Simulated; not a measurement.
Species: sum formula H9O4F, net charge 0, singlet state. 
Geometry from a B3LYP-D3(BJ)/def2-TZVP optimisation:
```
O
H 1 0.9619
H 1 0.9916 2 106.01
O 3 1.6929 1 174.09 2 -89.11
H 4 0.9620 3 117.14 1 -136.55
H 4 0.9877 5 106.26 3 -124.24
O 6 1.7185 4 174.97 5 104.96
H 7 0.9618 6 118.87 4 136.43
H 7 0.9794 8 106.13 6 126.38
F 9 1.7280 7 172.13 8 -103.51
H 10 0.9867 9 111.47 7 -40.36
O 11 1.4731 9 130.82 7 -10.27
H 12 0.9613 11 118.12 9 163.57
H 12 0.9963 13 108.08 11 130.31
```
Charge 0, spin multiplicity 1.

Dipole moments at this geometry, in debye (magnitudes).

```
level                 program  dipole (D)
--------------------  -------  ----------
SVWN5/def2-TZVPD      unnamed        2.00
revPBE/def2-TZVPD     unnamed        1.96
r2SCAN/def2-TZVPD     unnamed        1.99
B97M-V/def2-TZVPD     unnamed        1.97
B3LYP/def2-TZVPD      unnamed        2.00
PBE0/def2-TZVPD       unnamed        2.01
BHLYP/def2-TZVPD      unnamed        2.05
r2SCANh/def2-TZVPD    unnamed        2.01
r2SCAN0/def2-TZVPD    unnamed        2.03
HSE06/def2-TZVPD      unnamed        2.01
CAM-B3LYP/def2-TZVPD  unnamed        2.03
wB97M-V/def2-TZVPD    unnamed        2.01
wB97X-V/def2-TZVPD    unnamed        2.01
CCSD(T)/aug-cc-pVDZ   unnamed        1.99
```
